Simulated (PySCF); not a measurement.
Norbornene, SMILES C1=C[C@H]2CC[C@@H]1C2 (C₇H₁₀) (GFN2-xTB optimised geometry):

```
17

C     -0.663    -1.163     0.000
C      0.663    -1.163     0.000
C      1.115     0.274     0.000
C      0.770     0.816    -1.408
C     -0.770     0.816    -1.408
C     -1.115     0.274     0.000
C      0.000     0.916     0.832
H     -1.330    -2.004    -0.063
H      1.330    -2.004    -0.063
H      2.141     0.455     0.311
H      1.186     0.183    -2.190
H      1.168     1.822    -1.534
H     -1.186     0.183    -2.190
H     -1.168     1.822    -1.534
H     -2.141     0.455     0.311
H      0.000     0.582     1.869
H      0.000     2.004     0.796
```

Level of theory: PBE0/def2-SVP (PySCF).

Q: What are the frontier orbital energies and the dipole moment?

A: HOMO-2 -9.15 eV, HOMO-1 -8.47 eV, HOMO -6.81 eV, LUMO 0.65 eV, LUMO+1 1.92 eV; dipole moment 0.28 D.

On the same geometry PBE/def2-SVP (PySCF 2.14.0) gives HOMO-2 -7.77 eV, HOMO-1 -7.09 eV, HOMO -5.66 eV, LUMO -0.37 eV, LUMO+1 1.04 eV; dipole moment 0.29 D.

Meta-Löwdin charges at PBE0/def2-SVP: C1 -0.13, C2 -0.13, C3 -0.07, C4 -0.19, C5 -0.19, C6 -0.07, C7 -0.17, H8 0.11, H9 0.11, H10 0.09, H11 0.09, H12 0.09, H13 0.09, H14 0.09, H15 0.09, H16 0.10, H17 0.08.
